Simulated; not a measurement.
Geometry (Å), basis def2-TZVP:
```xyz
5

Si     0.01334     0.24002    -0.00622
Cl     2.29122     0.30465     0.06527
Cl    -2.25577     0.45622    -0.08869
H     -0.05185    -0.43741     1.28224
H      0.02840    -0.53893    -1.23745
```

Output of a run of the program:

```
WARN dft: RAYON_NUM_THREADS=1 ignored (pool sized by the plan → 1); use --threads N
Functional definition: B3LYP
integrals: 0.05 GiB planned
875 factors; their error is unknown
mean field: 0.60 GiB planned
mean field evaluation 1: about -32960.2725 eV, gradient 8.2e0 eV
mean field evaluation 2: about -32960.5737 eV, gradient 5.7e0 eV
mean field evaluation 4: about -32960.7392 eV, gradient 3.8e-1 eV
mean field evaluation 8: about -32960.8236 eV, gradient 8.3e-2 eV
mean field evaluation 16: about -32960.8236 eV, gradient 1.9e-5 eV
mean field -32960.82363780 eV, -1211.2879270404 hartree, gradient 1.9e-5 eV, S^2 0.752161; 0 other end points of the search recorded, 0 dependent functions left out
the calculation of the forces begins
reference -32960.82385949 eV, -1211.2879351872 hartree; 26, 25 occupied and 97, 98 virtual orbitals, 875 factors
relax step   1: F+E_penalty+E_count = -32961.03481197 eV  Δ(F+E_penalty+E_count) = +0.000e0 eV  max|allowed force component| = 6.862e-1 eV/Å  Δτ_max = 0.0000 Å  (27 SCF iters, accepted)
these checks for a lower state are left out or cut short: starts, cluster_reference, orbital_swaps, neighbouring_geometries, increment
integrals: 0.05 GiB planned
875 factors; their error is unknown
mean field: 0.60 GiB planned
mean field -32960.91631835 eV, -1211.2913329878 hartree, gradient 1.6e-5 eV, S^2 0.752307; 0 other end points of the search recorded, 0 dependent functions left out
the calculation of the forces begins
reference -32960.91654432 eV, -1211.2913412922 hartree; 26, 25 occupied and 97, 98 virtual orbitals, 875 factors
relax step   2: F+E_penalty+E_count = -32961.12522686 eV  Δ(F+E_penalty+E_count) = -9.041e-2 eV  max|allowed force component| = 1.619e-1 eV/Å  Δτ_max = 0.1031 Å  (31 SCF iters, accepted)
these checks for a lower state are left out or cut short: starts, cluster_reference, orbital_swaps, neighbouring_geometries, increment
integrals: 0.05 GiB planned
875 factors; their error is unknown
mean field: 0.60 GiB planned
mean field -32960.90747611 eV, -1211.2910080414 hartree, gradient 7.8e-6 eV, S^2 0.752408; 0 other end points of the search recorded, 0 dependent functions left out
the calculation of the forces begins
reference -32960.90770823 eV, -1211.2910165716 hartree; 26, 25 occupied and 97, 98 virtual orbitals, 875 factors
relax step   3: F+E_penalty+E_count = -32961.11497343 eV  Δ(F+E_penalty+E_count) = +1.025e-2 eV  max|allowed force component| = 6.169e-1 eV/Å  Δτ_max = 0.1570 Å  (30 SCF iters, rejected (line search))
these checks for a lower state are left out or cut short: starts, cluster_reference, orbital_swaps, neighbouring_geometries, increment
integrals: 0.05 GiB planned
875 factors; their error is unknown
mean field: 0.60 GiB planned
mean field evaluation 32: about -32960.8518 eV, gradient 3.6e-2 eV
mean field -32960.93471324 eV, -1211.2920089875 hartree, gradient 2.2e-5 eV, S^2 0.752425; 0 other end points of the search recorded, 0 dependent functions left out
the calculation of the forces begins
reference -32960.93494328 eV, -1211.2920174414 hartree; 26, 25 occupied and 97, 98 virtual orbitals, 875 factors
relax step   4: F+E_penalty+E_count = -32961.14222979 eV  Δ(F+E_penalty+E_count) = -1.700e-2 eV  max|allowed force component| = 6.808e-2 eV/Å  Δτ_max = 0.0765 Å  (30 SCF iters, accepted)
these checks for a lower state are left out or cut short: starts, cluster_reference, orbital_swaps, neighbouring_geometries, increment
integrals: 0.05 GiB planned
875 factors; their error is unknown
mean field: 0.60 GiB planned
mean field -32960.93507493 eV, -1211.2920222795 hartree, gradient 6.4e-5 eV, S^2 0.752418; 0 other end points of the search recorded, 0 dependent functions left out
the calculation of the forces begins
reference -32960.93530552 eV, -1211.2920307535 hartree; 26, 25 occupied and 97, 98 virtual orbitals, 875 factors
relax step   5: F+E_penalty+E_count = -32961.14242685 eV  Δ(F+E_penalty+E_count) = -1.971e-4 eV  max|allowed force component| = 3.980e-2 eV/Å  Δτ_max = 0.0163 Å  (28 SCF iters, accepted)
these checks for a lower state are left out or cut short: starts, cluster_reference, orbital_swaps, neighbouring_geometries, increment
integrals: 0.05 GiB planned
875 factors; their error is unknown
mean field: 0.60 GiB planned
mean field -32960.93539360 eV, -1211.2920339904 hartree, gradient 1.6e-5 eV, S^2 0.752420; 0 other end points of the search recorded, 0 dependent functions left out
the calculation of the forces begins
reference -32960.93562410 eV, -1211.2920424611 hartree; 26, 25 occupied and 97, 98 virtual orbitals, 875 factors
relax step   6: F+E_penalty+E_count = -32961.14279371 eV  Δ(F+E_penalty+E_count) = -3.669e-4 eV  max|allowed force component| = 9.123e-3 eV/Å  Δτ_max = 0.0125 Å  (26 SCF iters, accepted)
these checks for a lower state are left out or cut short: starts, cluster_reference, orbital_swaps, neighbouring_geometries, increment
integrals: 0.05 GiB planned
875 factors; their error is unknown
mean field: 0.60 GiB planned
mean field -32960.93540599 eV, -1211.2920344458 hartree, gradient 5.2e-5 eV, S^2 0.752421; 0 other end points of the search recorded, 0 dependent functions left out
the calculation of the forces begins
reference -32960.93563645 eV, -1211.2920429151 hartree; 26, 25 occupied and 97, 98 virtual orbitals, 875 factors
relax step   7: F+E_penalty+E_count = -32961.14282153 eV  Δ(F+E_penalty+E_count) = -2.782e-5 eV  max|allowed force component| = 2.936e-4 eV/Å  Δτ_max = 0.0025 Å  (23 SCF iters, accepted)
integrals: 0.05 GiB planned
875 factors; their error is unknown
mean field: 0.60 GiB planned
mean field evaluation 64: about -32960.9354 eV, gradient 2.2e-3 eV
mean field -32960.93540599 eV, -1211.2920344458 hartree, gradient 5.2e-5 eV, S^2 0.752421; 1 other end points of the search recorded, 0 dependent functions left out
the calculation of the forces begins
reference -32960.93563645 eV, -1211.2920429151 hartree; 26, 25 occupied and 97, 98 virtual orbitals, 875 factors
Total energy: -32961.14305199 eV, -1211.2996652956 hartree
Atom 0 at     0.012531     0.220560    -0.005417 Å, force    -0.000055     0.000294    -0.000018 eV/Å
Atom 1 at     2.326678     0.482199     0.058946 Å, force     0.000003    -0.000028    -0.000051 eV/Å
Atom 2 at    -2.278263     0.635460    -0.096345 Å, force     0.000271    -0.000154     0.000103 eV/Å
Atom 3 at    -0.056688    -0.608339     1.231652 Å, force    -0.000245    -0.000034    -0.000006 eV/Å
Atom 4 at     0.021084    -0.705322    -1.173690 Å, force     0.000026    -0.000078    -0.000029 eV/Å
Dipole moment:    -0.000827    -0.025571     0.001007 e Å
```

Task: Write an input that produces this run.

Result: One answer among several that fit: 
Input:
```yaml
crystal:
  periodic: [false, false, false]
  atoms:
    - {symbol: Si, position_ang: [0.01333979, 0.24002466, -0.00621756]}
    - {symbol: Cl, position_ang: [2.29122006, 0.30464745, 0.06526649]}
    - {symbol: Cl, position_ang: [-2.25576778, 0.45622398, -0.08869360]}
    - {symbol: H, position_ang: [-0.05184643, -0.43741029, 1.28223814]}
    - {symbol: H, position_ang: [0.02839689, -0.53892766, -1.23744681]}
basis:
  gaussian:
    orbitals: def2-TZVP
hamiltonian:
  xc: b3lyp
  dispersion: d3bj
total_charge: -1
magnetization: {spin_polarized: true, initial_magnetization: 1}
relax: {f_tol: 0.002, max_steps: 150}
```
